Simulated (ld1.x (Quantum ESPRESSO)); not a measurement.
**U (Z = 92): variants of one TM potential**

Base potential:

```json
{
  "Element": "uranium (U)",
  "Generator": "ld1.x (Quantum ESPRESSO) 7.5",
  "Type": "norm-conserving Troullier–Martins (Kleinman–Bylander form)",
  "Functional": "LDA (PZ)",
  "Relativity": "scalar-relativistic",
  "Frozen core": "[Xe] 4f14 5d10",
  "Valence charge": "14",
  "Reference configuration": "5f4 6s2 6p6 6d0 7s2 7p0",
  "Partial waves": "6s (bound): rc 1.70 bohr; 6p (bound): rc 2.00 bohr; 6d (bound, empty): rc 3.05 bohr; 5f (bound): rc 1.25 bohr",
  "Local potential": "all-electron potential smoothed inside 2.00 bohr (lloc = -1)",
  "Core correction": "Bessel-smoothed model core inside 0.95 bohr"
}
```

Occupied shells without a wave of their own: 7s. They enter only through the test configuration that unscreens the potential, and ld1.x also counts them in the model core charge.

Cutoffs, loose and tight: the cutoffs (Ry, on a coarse ladder) from which the occupation-weighted sum of valence levels, in a spherical-Bessel basis at the reference potential, stays within 10 and 1 mRy of its value at 400 Ry. They do not see the model core or the augmentation charge, which bear on the density cutoff. Test errors are all-electron minus pseudo excitation energies from the reference, over the configurations 5f3 6s2 6p6 6d1 7s2 7p0; 5f3 6s2 6p6 6d1 7s1 7p0; 5f3 6s2 6p6 6d1 7s0 7p0; 5f3 6s2 6p6 6d1 7s1.5 7p0; 5f2 6s2 6p6 6d2 7s2 7p0; 5f3 6s2 6p6 6d1 7s1 7p1; 5f3 6s2 6p6 6d2 7s0 7p0 (two spin-polarised tests are not counted in the largest error). A dash means not determined; rows that change the core or the reference have their own tests. The largest error is taken over the tests solved by every variant that gives reliable tests at all: 5f2 6s2 6p6 6d2 7s2 7p0; 5f3 6s2 6p6 6d1 7s0 7p0; 5f3 6s2 6p6 6d1 7s1 7p0; 5f3 6s2 6p6 6d1 7s1 7p1; 5f3 6s2 6p6 6d1 7s1.5 7p0; 5f3 6s2 6p6 6d1 7s2 7p0.

With those shells counted twice in exchange and correlation these files are broken, and their errors move erratically; no question is asked of them.

```csv
change,outcome,"cutoff, loose","cutoff, tight",bound ghosts,largest test error (meV)
base,generated,120 Ry,140 Ry,none,-683
core correction none,generated,120 Ry,140 Ry,none,-253
core correction Bessel-smoothed model core inside 0.50 bohr,generated,120 Ry,140 Ry,none,-683
core correction Bessel-smoothed model core inside 0.66 bohr,generated,120 Ry,140 Ry,none,-683
core correction Bessel-smoothed model core inside 0.78 bohr,generated,120 Ry,140 Ry,none,-683
core correction Bessel-smoothed model core inside 0.90 bohr,generated,120 Ry,140 Ry,none,-683
core correction Bessel-smoothed model core inside 1.12 bohr,generated,120 Ry,140 Ry,none,-683
core correction Bessel-smoothed model core inside 1.22 bohr,generated,120 Ry,140 Ry,none,-682
core correction Bessel-smoothed model core inside 1.38 bohr,generated,120 Ry,140 Ry,none,-681
core correction Bessel-smoothed model core inside 1.46 bohr,generated,120 Ry,140 Ry,none,-680
```

Timing: 10 timed runs behind this needed 3.2 to 3.6 s of wall time each (median 3.3 s), on one thread (processor not recorded).
